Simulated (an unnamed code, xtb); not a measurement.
Species: ZrO3, charge 0, multiplicity 1. SMILES: [O]1[O][Zr]1=[O]

Atoms: Zr1, O2, O3, O4. Bonds: Zr1-O2, Zr1-O3, Zr1-O4, O3-O4.

Optimised bond lengths (Å) and angles (degrees) at several levels: GFN-FF with xtb; GFN1-xTB with xtb; GFN2-xTB with xtb; B3LYP-D3(BJ)/def2-TZVP with the unnamed code.

```
coordinate  GFN-FF  GFN1-xTB  GFN2-xTB  B3LYP-D3(BJ)/def2-TZVP
----------  ------  --------  --------  ----------------------
Zr1-O2       1.809         ?     1.765                   1.762
Zr1-O3       1.952         ?     1.865                   1.966
O3-O4        1.595         ?     1.470                   1.493
O2-Zr1-O3    131.5         ?     109.8                   114.2
O3-Zr1-O4     48.2         ?      46.4                    44.6
```

### Question
Fill in the missing entries.

### Answer

- Zr1-O2, GFN1-xTB: 1.760
- Zr1-O3, GFN1-xTB: 1.857
- O3-O4, GFN1-xTB: 1.440
- O2-Zr1-O3, GFN1-xTB: 157.2
- O3-Zr1-O4, GFN1-xTB: 45.6
